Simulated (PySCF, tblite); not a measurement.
Isomers of C6H7O (doublet state), one GFN2-xTB conformer each. Single-point energies are computed at B3LYP/pcH-1 (PySCF, gas phase, no added dispersion term), electronic only. GFN2-xTB treats the open shell by occupation alone, and not every SCF solution was tested for stability.

| SMILES | GFN2-xTB relative energy (kcal/mol) |
| --- | --- |
| C[C@H]1C=C[CH]C1=O | 0.0 |
| C[C](C)C#CC=O | 35.8 |

Problem. What does B3LYP/pcH-1 give for the same structures?

Solution. 
| SMILES | B3LYP/pcH-1 E (Eh) | B3LYP/pcH-1 (kcal/mol) | GFN2-xTB (kcal/mol) | point group |
| --- | --- | --- | --- | --- |
| C[C@H]1C=C[CH]C1=O | -308.04831 | 0.0 | 0.0 | C1 |
| C[C](C)C#CC=O | -307.99585 | 32.9 | 35.8 | Cs |

Both levels put the same isomer lowest. 

Problem. What happens when harmonic zero-point energies from GFN2-xTB frequencies are added?

Solution. 
| SMILES | ZPE (kcal/mol) | electronic (kcal/mol) | with ZPE (kcal/mol) |
| --- | --- | --- | --- |
| C[C@H]1C=C[CH]C1=O | 69.1 | 0.0 | 0.0 |
| C[C](C)C#CC=O | 66.6 | 32.9 | 30.4 |

The zero-point energies span 2.5 kcal/mol. The order is unchanged.

Wall time of the runs with 14 atoms in the input: PySCF (2 runs), 40 to 43 s each. They ran on one thread of Arm Neoverse V2. The times give a sense of scale. The hosts were shared with other jobs, which can slow a run.
